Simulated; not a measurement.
Cu(CNMe)H (C₂H₄CuN). Total charge 0; singlet. Geometry PBE0-D4/def2-SVP.

Cartesian coordinates in Å:
```
Cu 2.194 -0.836 -1.477
C 0.726 -0.276 -0.486
N -0.199 0.077 0.130
C -1.309 0.499 0.882
H -1.756 -0.359 1.405
H -2.064 0.946 0.219
H -0.997 1.248 1.625
H 3.404 -1.299 -2.299
```

Task: Estimate the orbital energies around the gap (eV) with PBE-D4/def2-TZVP, r2SCAN-D4/def2-TZVP, r2SCAN-D4/def2-TZVPD, PBE0-D4/def2-SVP, PBE0-D4/def2-TZVP.

Result: 
| orbital | PBE-D4/def2-TZVP | r2SCAN-D4/def2-TZVP | r2SCAN-D4/def2-TZVPD | PBE0-D4/def2-SVP | PBE0-D4/def2-TZVP |
| --- | --- | --- | --- | --- | --- |
| HOMO−9 | -12.56 | -13.00 | -13.00 | -14.27 | -14.33 |
| HOMO−8 | -10.96 | -11.44 | -11.45 | -12.55 | -12.76 |
| HOMO−7 | -9.41 | -9.70 | -9.71 | -10.87 | -10.94 |
| HOMO−6 | -9.41 | -9.70 | -9.71 | -10.87 | -10.94 |
| HOMO−5 | -6.30 | -6.52 | -6.53 | -7.46 | -7.72 |
| HOMO−4 | -6.02 | -6.11 | -6.12 | -7.45 | -7.72 |
| HOMO−3 | -6.02 | -6.11 | -6.12 | -7.45 | -7.71 |
| HOMO−2 | -5.65 | -5.78 | -5.79 | -7.29 | -7.63 |
| HOMO−1 | -5.65 | -5.78 | -5.79 | -7.29 | -7.63 |
| HOMO | -4.97 | -5.08 | -5.09 | -5.72 | -5.96 |
| LUMO | -1.86 | -1.67 | -1.75 | -0.69 | -0.91 |
| LUMO+1 | -1.86 | -1.67 | -1.75 | -0.69 | -0.91 |
| LUMO+2 | -0.32 | 0.57 | -0.13 | 0.97 | 0.40 |
| LUMO+3 | 1.08 | 1.77 | 1.11 | 1.88 | 1.67 |
| LUMO+4 | 1.30 | 2.00 | 1.12 | 2.91 | 2.23 |
| LUMO+5 | 1.53 | 2.27 | 1.21 | 2.92 | 2.41 |

Wall time of the runs with 8 atoms in the input: PBE0-D4/def2-SVP single point, 1.1 s; PBE0-D4/def2-TZVP single point, 2 s; PBE-D4/def2-TZVP single point, 2.8 s; r2SCAN-D4/def2-TZVP single point, 3.8 s; r2SCAN-D4/def2-TZVPD single point, 6 s. They ran on 4 threads of Arm Neoverse V1. Each time covers all that its run computed. The hosts were shared, and the program was a development build.
